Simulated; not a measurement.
Results of a calculation; reference values are marked as such.
Species: Cm LXX. Configuration: [Ar] 3d9 (the NIST ground configuration). Level of theory: Dirac Kohn-Sham, PBE, spin-unpolarised, spherical densities, finite nucleus; open shells fill j = l - 1/2 first; Fermi nuclear charge, rms radius 5.8153 fm (a radial shooting solver on a logarithmic mesh with Libxc functionals).

Radial electron density D(r) = 4 pi r^2 rho(r):

r (bohr)  D(r) (e/bohr)
0.001179          35.11
0.001329          40.54
0.001499          46.63
0.001676          52.93
0.00189           60.34
0.002114          67.87
0.002384          76.52
0.002688          85.71
0.003006          94.64
0.003389          104.4
0.003821          114.1
0.004274          122.8
0.004819          131.5
0.00539           138.6
0.006078          144.7
0.006853          148.9
0.007665          150.9
0.008642          150.8
0.009666          148.7
0.0109            144.8
0.01229           139.8
0.01374           135.0
0.0155            131.1
0.01747           129.7
0.01954           131.5
0.02204           137.2
0.02465           145.9
0.02779           157.3
0.03133           168.7
0.03505           176.7
0.03951           179.9
0.04455           176.0
0.04983           166.4
0.05618           152.6
0.06284           140.1
0.07085           131.7
0.07989           131.0
0.08936           136.6
0.1007            145.0
0.1127            149.0
0.1271            143.5
0.1433            125.5
0.1602            100.0
0.1807            69.25
0.2037            41.59
0.2278            22.44
0.2569            9.806
0.2873            3.812
0.324             1.128
0.3653           0.2635
0.4086          0.05340
0.4606         0.007257
0.5194        0.0007089

D(r) has 3 maxima, at r = 0.00811, 0.0392, 0.113 bohr, and minima at 0.0173, 0.0761 bohr, inside which lie 2.11, 11.16 electrons.

Run time: the calculation behind this took 0.06 s (wall time) on one thread (processor not recorded).
